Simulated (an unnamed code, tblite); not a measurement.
Cost and result up the ladder for AlEt2(SiH3) (C4H13AlSi) (19 atoms). The state is a singlet with charge 0. Geometry: PBE-D4/def2-SVP.

```csv
atom,x (Å),y (Å),z (Å)
Al1,-0.0939,0.0982,-0.1031
C2,-1.7892,0.6355,0.7715
C3,-2.1671,-0.1096,2.0615
H4,-2.6043,0.5556,0.0142
H5,-1.7122,1.7329,0.9633
H6,-3.1129,0.2635,2.5107
H7,-2.3011,-1.1979,1.8858
H8,-1.3803,-0.0129,2.8396
C9,0.4110,0.8364,-1.8712
C10,1.8478,0.5894,-2.3570
H11,0.1755,1.9268,-1.8643
H12,-0.3223,0.4113,-2.5998
H13,2.0320,1.0031,-3.3720
H14,2.5983,1.0511,-1.6800
H15,2.0900,-0.4940,-2.3987
Si16,1.3452,-1.5354,1.0761
H17,1.7494,-1.0238,2.4417
H18,2.6224,-1.8951,0.3548
H19,0.6119,-2.8351,1.3270
```

The unnamed code on 2 threads of AMD EPYC 7R13 on a shared host and a share (18 GiB) of an NVIDIA H100 80GB HBM3; xTB runs through tblite. Times are rough, summed over both states, and most runs start from the orbitals of an earlier one. PBE0-D4/def2-TZVP serves as the yardstick here, not as an exact answer. The other state is a triplet.

The xTB rows come from tblite.

xTB has no spin-polarisation term.

```
                         level  functions  wall time
                      GFN1-xTB         60          -
                      GFN2-xTB         47          -
           r2SCAN-D4/def2-TZVP        276       28 s
             PBE0-D4/def2-TZVP        276       30 s
PBE-D4/def2-TZVP (with forces)        276       32 s
```

Q: Estimate what each level gives for the vertical triplet (eV).

A: 
```json
{"level": "GFN1-xTB", "vertical triplet (eV)": "4.04", "difference from PBE0-D4/def2-TZVP (eV)": "0.45"}
{"level": "GFN2-xTB", "vertical triplet (eV)": "3.47", "difference from PBE0-D4/def2-TZVP (eV)": "-0.11"}
{"level": "r2SCAN-D4/def2-TZVP", "vertical triplet (eV)": "3.40", "difference from PBE0-D4/def2-TZVP (eV)": "-0.19"}
{"level": "PBE0-D4/def2-TZVP", "vertical triplet (eV)": "3.59", "difference from PBE0-D4/def2-TZVP (eV)": "0.00"}
{"level": "PBE-D4/def2-TZVP (with forces)", "vertical triplet (eV)": "3.36", "difference from PBE0-D4/def2-TZVP (eV)": "-0.23"}
```
